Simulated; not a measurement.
`NB[SiH2][AlH2]`. Charge 0, multiplicity 1.

Z-matrix (Å, degrees):
```
Si
B 1 2.016
Al 1 2.450 2 108.5
H 1 1.494 2 110.5 3 120.3
H 1 1.498 2 111.1 3 -120.4
N 2 1.387 1 121.5 3 103.4
H 2 1.200 1 120.9 3 -73.7
H 3 1.591 1 121.6 2 88.7
H 3 1.592 1 120.4 2 -88.5
H 6 1.007 2 123.6 1 3.5
H 6 1.007 2 123.0 1 -177.9
```

Task: List the harmonic frequencies (cm⁻¹, unscaled) at PBE0-D4/def2-TZVP. (An estimate is asked.)

Result: the program gave: 45, 68, 116, 215, 323, 378, 468, 483, 560, 591, 641, 667, 673, 783, 899, 907, 931, 1142, 1353, 1644, 1896, 1906, 2162, 2186, 2587, 3598, 3691.

Task: Is this a minimum?

Result: Yes, all 27 modes are real.

Task: Give the ideal-gas thermochemistry at 298.15 K and 1 bar (rigid rotor, harmonic oscillator; point group C1, symmetry number 1).

Result: Zero-point energy 184.9 kJ/mol; H(298) − E = 208.2 kJ/mol; entropy 365.2 J/(mol·K), of which translation 164.5, rotation 112.9, vibration 87.7; G(298) − E = 99.3 kJ/mol. Modes under 100 cm⁻¹ are hindered rotations or soft bends, so the harmonic entropy is rough.

Task: And at 400, 500, 600, 800 and 1000 K?

Result: 
```json
{"T (K)": "400", "H − E (kJ/mol)": "221.7", "S (J/mol/K)": "403.9", "G − E (kJ/mol)": "60.1"}
{"T (K)": "500", "H − E (kJ/mol)": "236.8", "S (J/mol/K)": "437.6", "G − E (kJ/mol)": "18.0"}
{"T (K)": "600", "H − E (kJ/mol)": "253.4", "S (J/mol/K)": "467.8", "G − E (kJ/mol)": "-27.3"}
{"T (K)": "800", "H − E (kJ/mol)": "290.1", "S (J/mol/K)": "520.4", "G − E (kJ/mol)": "-126.2"}
{"T (K)": "1000", "H − E (kJ/mol)": "330.2", "S (J/mol/K)": "565.1", "G − E (kJ/mol)": "-234.9"}
```

Task: Rotational constants (cm⁻¹)?

Result: 0.2638, 0.06175, 0.05524.

Wall times of runs on this molecule (11 atoms): PBE0-D4/def2-TZVP relaxation, 2.3 min; PBE0-D4/def2-TZVP vibrational analysis, 5.4 min. They ran on 2 threads of Arm Neoverse N1. The hosts were shared, and the program was a development build.
